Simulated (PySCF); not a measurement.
Geometries of 2 isomers of C2H6AlN, from PBE0-D3(BJ)/def2-SVP geometry optimisation, gas phase in PySCF. One conformer each, no zero-point energy, no frequencies.

**Question.** Which isomer lies lower at this level?
A.
```xyz
10
angstrom
C      2.569   -0.434   -0.132
C      1.512    0.137    0.096
Al    -0.202    1.003    0.432
N     -1.371   -0.539   -0.276
H      3.508   -0.922   -0.326
H     -0.682    1.067    1.957
H     -0.617    2.177   -0.572
H     -2.374   -0.356   -0.215
H     -1.147   -0.728   -1.254
H     -1.177   -1.395    0.246
```
B.
```xyz
10
angstrom
C      2.212   -0.116   -0.053
C      0.782   -0.053    0.147
N     -0.358   -0.003    0.305
Al    -2.370    0.114    0.597
H      2.642    0.894    0.011
H      2.431   -0.543   -1.042
H      2.667   -0.751    0.721
H     -2.871   -0.541   -0.778
H     -2.505    1.705    0.752
H     -2.488   -0.773    1.928
```

**Answer.** B. That is `CC#[N+][AlH3-]`, 7.8 kcal/mol below the other.

| SMILES | atoms numbered as above | E (Eh) | relative (kcal/mol) | relative (kJ/mol) | dipole (D) |
| --- | --- | --- | --- | --- | --- |
| CC#[N+][AlH3-] | [CH3:1][C:2]#[N+:3][AlH3-:4] | -376.52867 | 0.0 | 0.0 | 8.40 |
| C#[C][AlH2-][NH3+] | [CH:1]#[C:2][AlH2-:3][NH3+:4] | -376.51621 | 7.8 | 32.7 | 5.63 |

As drawn, the higher has an N–H bond, which the lower lacks.

Time and hardware: of two timed runs behind this (PBE0-D3(BJ)/def2-SVP geometry optimisation; inputs of 10 atoms), the shorter took 9.3 s of wall time and the longer 19 s, on one thread of Intel Xeon 6975P-C (where recorded). Some hosts were shared, so the times are rough.
